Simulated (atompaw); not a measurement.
Building the PAW (atompaw) potential for polonium (Po) (PBE, scalar-relativistic).

The input file (atompaw 4.2.0.5):

```
Po 84
GGA-PBE scalarrelativistic loggrid 2001 logderivrange -15 5 501
6 6 5 4 0 0
6 1 4
0 0 0
c
c
c
c
v
v
c
c
c
v
v
c
c
v
c
2
2.10 2.00 1.45 1.80
n
n
y
0.4
n
custom rrkj gramschmidtortho besselshape
3 0 ultrasoft
1.55
2.10
1.55
2.10
2.10
2.10
PWSCFOUT
UPFDX 0.0125d0 UPFXMIN -7.d0 UPFZMESH 84.d0
END
```

Command:

```bash
atompaw < Po.input > Po.log
```

Output (summary file):

```
Completed calculations for Po (AE)

 Exchange-correlation type: GGA, Perdew-Burke-Ernzerhof

 Radial integration grid is logarithmic
 r0 =   8.2082241E-05 h =   6.8949083E-03   n =      2001 rmax =   8.0000000E+01

 Scalar relativistic calculation

 AEatom converged in  33 iterations
   nz     =  84.00
   delta  =       1.092058542393E-14

 All Electron Orbital energies:
  n  l      occupancy      energy
  1  0      2.0000000E+00 -6.8567308E+03
  2  0      2.0000000E+00 -1.2374946E+03
  3  0      2.0000000E+00 -3.0034077E+02
  4  0      2.0000000E+00 -6.9852187E+01
  5  0      2.0000000E+00 -1.2635055E+01
  6  0      2.0000000E+00 -1.2430441E+00
  2  1      6.0000000E+00 -1.0552330E+03
  3  1      6.0000000E+00 -2.4847145E+02
  4  1      6.0000000E+00 -5.2867035E+01
  5  1      6.0000000E+00 -7.8046720E+00
  6  1      4.0000000E+00 -4.1321413E-01
  3  2      1.0000000E+01 -1.9728024E+02
  4  2      1.0000000E+01 -3.3730639E+01
  5  2      1.0000000E+01 -2.4422937E+00
  4  3      1.4000000E+01 -1.2724805E+01

 Total energy
   Total                    :   -44385.43198288033454

 ---
 Completed calculations for Po (SC)

 Exchange-correlation type: GGA, Perdew-Burke-Ernzerhof

 Radial integration grid is logarithmic
 r0 =   8.2082241E-05 h =   6.8949083E-03   n =      2001 rmax =   8.0000000E+01

 Scalar relativistic calculation

 SCatom converged in   4 iterations
   nz     =  84.00
   delta  =       2.711352791569E-17

 Valence Electron Orbital energies:
  n  l      occupancy      energy
   5  0      2.0000000E+00 -1.2635055E+01
   6  0      2.0000000E+00 -1.2430441E+00
   5  1      6.0000000E+00 -7.8046720E+00
   6  1      4.0000000E+00 -4.1321413E-01
   5  2      1.0000000E+01 -2.4422937E+00

 Total energy
   Total                    :   -44385.43198281827790
   Valence                  :    -1233.45791578010994

 PAW parameters:
       lmax =            2
         rc =    2.1135567022184008
        irc =         1474
   rc_shape =    2.0001270444573054
    rc_vloc =    1.4564902505011446
    rc_core =    1.8035962802709582
   Vloc: Non norm-conserving form with l= 3;e=   0.0000E+00
   Projector type: RRKJ pseudization + Gram-Schmidt ortho.
   Bessel compensation charge shape zeroed at   2.0001E+00

 Number of basis functions     6
 No.   n  nodes  l      Energy         Cp coeff         Occ
  1    5    4    0   -0.1263505E+02  0.1000000E+01  0.2000000E+01
  2    6    5    0   -0.1243044E+01  0.5926055E+00  0.2000000E+01
  3    5    3    1   -0.7804672E+01  0.1000000E+01  0.6000000E+01
  4    6    4    1   -0.4132141E+00  0.2337586E+01  0.4000000E+01
  5    5    2    2   -0.2442294E+01  0.1000000E+01  0.1000000E+02
  6  999    3    2    0.4000000E+00 -0.1144214E+01  0.0000000E+00

 Eigenvalues of overlap operator (in the basis of projectors):
    1        1.69857956E-01
    2        3.82797746E-01
    3        1.73643756E+00
    4        6.75480369E+01
    5        4.90783994E+03
    6        9.38376040E+03

 Orbital leakage outside PAW augmentation regions
   orb  is_core?  %out_of_sphere
   1 0    T           0.00
   2 0    T           0.00
   3 0    T           0.00
   4 0    T           0.00
   5 0    F           0.02
   6 0    F          41.88
   2 1    T           0.00
   3 1    T          -0.00
   4 1    T           0.00
   5 1    F           0.20
   6 1    F          73.78
   3 2    T          -0.00
   4 2    T           0.00
   5 2    F           3.55
   4 3    T           0.00

 Summary of PAW energies
   Total valence energy     :  -1233.45793953982297
   Smooth energy            :     31.32535511865441
   One center               :  -1264.78329465847742
   Smooth kinetic           :     71.20531610229018
   Vloc energy              :    -45.38628927702741
   Smooth exch-corr         :    -23.73386822427241
   One-center xc            :   -781.84905810994803
```

The run took about 13 s on one core of a shared server CPU.
